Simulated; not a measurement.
The numbers below are computed, except where a source is named.
All-electron atom: Li2+ in 1s0.5 2s0.5 (fractional occupations, a model configuration).

Level of theory: scalar-relativistic Kohn-Sham, r2SCAN, spin-polarised, spherical densities, finite nucleus; open shells are filled with parallel spins first; meta-GGA in the generalised Kohn-Sham scheme; Fermi nuclear charge, rms radius 2.444 fm (a radial shooting solver on a logarithmic mesh with Libxc functionals).

Energy parts (eV):
| part | energy |
|---|---|
| total | -77.629 |
| kinetic | 77.568 |
| electron-nucleus | -154.005 |
| Hartree | 12.050 |
| exchange-correlation | -13.241 |

Orbitals (lengths in bohr, moments of r in powers of bohr; <r^-3> diverges for s and p1/2; r(90%) holds 90 % of the orbital's charge):
orbital	occ.	eigenvalue (eV)	<r^-3>	<r^2>	r(90%)	<1/r>
1s up	0.5	-116.3560	-	0.3144	0.859	3.089
2s up	0.5	-23.9358	-	5.165	3.19	0.6837

The highest occupied level is 2s up at -23.936 eV. Summed over all electrons, <r^2> = 2.740 bohr^2, which gives a Langevin (diamagnetic) susceptibility term of -2.17 x 10^-6 cm^3/mol. The electron density at the nucleus is 5.056 e/bohr^3 (large components only). Spin moment in Bohr magnetons: 1. The spin density at the nucleus is 5.056 e/bohr^3 (1s 4.625, 2s 0.431). The density falls to 0.001 e/bohr^3 at r = 2.98 bohr.

Run on one thread of a shared host, so times are rough (Arm Neoverse N1): 0.09 s of CPU time, 0.09 s wall, 16 iterations on 2189 mesh points.
